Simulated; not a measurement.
Species: Fm43+. Configuration: [Kr] 4d10 4f11.

All-electron calculation, Dirac Kohn-Sham, exchange-only PBE, spin-unpolarised, spherical densities, finite nucleus; open shells fill j = l - 1/2 first; Fermi nuclear charge, rms radius 5.89 fm (estimated from 0.836 A^(1/3) + 0.57 fm). Program: a radial shooting solver on a logarithmic mesh with Libxc functionals.

Energy parts (hartree):
part                   energy
total             -33819.8429
kinetic            43768.9493
electron-nucleus  -85749.7950
Hartree             8649.2790
exchange            -488.2761

Orbitals (lengths in bohr, moments of r in powers of bohr; r(max) is where P^2 peaks; r(90%) holds 90 % of the orbital's charge):
| orbital | occ. | eigenvalue (hartree) | r(90%) | r(max) | <r^4> |
|---|---|---|---|---|---|
| 1s1/2 | 2 | -5286.134 | 0.0225 | 0.006922 | 1.242e-07 |
| 2s1/2 | 2 | -1069.707 | 0.0789 | 0.04253 | 0.00001606 |
| 2p1/2 | 2 | -1038.299 | 0.0677 | 0.02951 | 8.884e-06 |
| 2p3/2 | 4 | -823.2300 | 0.0828 | 0.03953 | 0.00001962 |
| 3s1/2 | 2 | -321.3619 | 0.191 | 0.1205 | 0.0005636 |
| 3p1/2 | 2 | -306.7100 | 0.183 | 0.1108 | 0.0004678 |
| 3p3/2 | 4 | -255.7482 | 0.211 | 0.1304 | 0.0008259 |
| 3d3/2 | 4 | -232.7617 | 0.187 | 0.09954 | 0.0005086 |
| 3d5/2 | 6 | -222.9355 | 0.195 | 0.1046 | 0.0005944 |
| 4s1/2 | 2 | -126.5908 | 0.391 | 0.2645 | 0.01011 |
| 4p1/2 | 2 | -119.7531 | 0.390 | 0.2592 | 0.009897 |
| 4p3/2 | 4 | -105.0813 | 0.437 | 0.2943 | 0.01577 |
| 4d3/2 | 4 | -94.33121 | 0.433 | 0.2795 | 0.01493 |
| 4d5/2 | 6 | -91.62719 | 0.446 | 0.2889 | 0.01678 |
| 4f5/2 | 6 | -77.78170 | 0.424 | 0.2371 | 0.01329 |
| 4f7/2 | 5 | -76.98483 | 0.430 | 0.2410 | 0.01399 |

The highest occupied level is 4f7/2 at -2094.9 eV. The electron density at the nucleus is 1.214e+07 e/bohr^3. Summed over all electrons, <r^2> = 3.167 bohr^2, which gives a Langevin (diamagnetic) susceptibility term of -2.51 x 10^-6 cm^3/mol.

Timing: the calculation behind this took 0.11 s on one thread (processor not recorded).
